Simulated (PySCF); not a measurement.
Isomers of C5H12N2, one GFN2-xTB conformer each. Single-point energies are computed at PBE0/pcSseg-1 (PySCF, gas phase, no added dispersion term), electronic only.

| SMILES | GFN2-xTB relative energy (kcal/mol) |
| --- | --- |
| [H]/N=C/CCN(C)C | 3.8 |
| C=CN(C)NCC | 13.5 |
| CN(N)C1CCC1 | 9.3 |
| CCNC/C=N/C | 0.0 |

Conformers: `[H]/[N:7]=[CH:6]/[CH2:5][CH2:4][N:2]([CH3:1])[CH3:3]` with C1–N2–C4–C5 68°, N2–C4–C5–C6 163°, C4–C5–C6–N7 125°; `[CH2:1]=[CH:2][N:3]([CH3:4])[NH:5][CH2:6][CH3:7]` with C1–C2–N3–C4 159°, C2–N3–N5–C6 -90°, N3–N5–C6–C7 -179°; `[CH3:1][N:2]([NH2:3])[CH:4]1[CH2:5][CH2:6][CH2:7]1` with C1–N2–N3–H -163° and 78°, C1–N2–C4–C5 171°, N2–C4–C5–C6 -132°, C4–C5–C6–C7 14°, C5–C6–C7–C4 -14°, N2–C4–C7–C6 131°; `[CH3:1][CH2:2][NH:3][CH2:4]/[CH:5]=[N:6]/[CH3:7]` with C1–C2–N3–C4 179°, C2–N3–C4–C5 177°, N3–C4–C5–N6 139°.

Q: What does PBE0/pcSseg-1 give for the same structures?

A: 
```tsv
SMILES	PBE0/pcSseg-1 E (Eh)	PBE0/pcSseg-1 (kcal/mol)	GFN2-xTB (kcal/mol)	point group
CCNC/C=N/C	-306.81990	0.0	0.0	C1
[H]/N=C/CCN(C)C	-306.81325	4.2	3.8	C1
C=CN(C)NCC	-306.78865	19.6	13.5	C1
CN(N)C1CCC1	-306.78626	21.1	9.3	C1
```

Both levels put the same isomer lowest; measured from each level's own lowest isomer, the values differ by up to 11.8 kcal/mol (CN(N)C1CCC1: 9.3 against 21.1). As drawn, the lowest has a C=N bond, which the highest lacks; the highest has a four-membered ring and an N–N linkage, which the lowest lacks. Neighbours under 2.5 kcal/mol apart (C=CN(C)NCC and CN(N)C1CCC1) can change places with a better method, another conformer or zero-point energy.

Q: Which frontier levels, dipoles and rotational constants go with these structures?

A: 
```
         SMILES  HOMO (eV, PBE0/pcSseg-1)  LUMO (eV)  dipole (D)        A, B, C (MHz)
     CCNC/C=N/C                     -6.53       0.11        0.68  12309, 848.7, 822.4
[H]/N=C/CCN(C)C                     -6.25       0.08        1.77     6969, 1148, 1042
     C=CN(C)NCC                     -5.62       0.98        0.54     3742, 1794, 1306
    CN(N)C1CCC1                     -6.30       1.33        1.56     5018, 1953, 1516
```

Cost: 4 timed runs behind this (PBE0/pcSseg-1 NMR shielding; inputs of 19 atoms) took 20 to 47 s of wall time each, on one thread of Arm Neoverse N1 or Intel Xeon 6975P-C (where recorded). Some hosts were shared with other jobs.
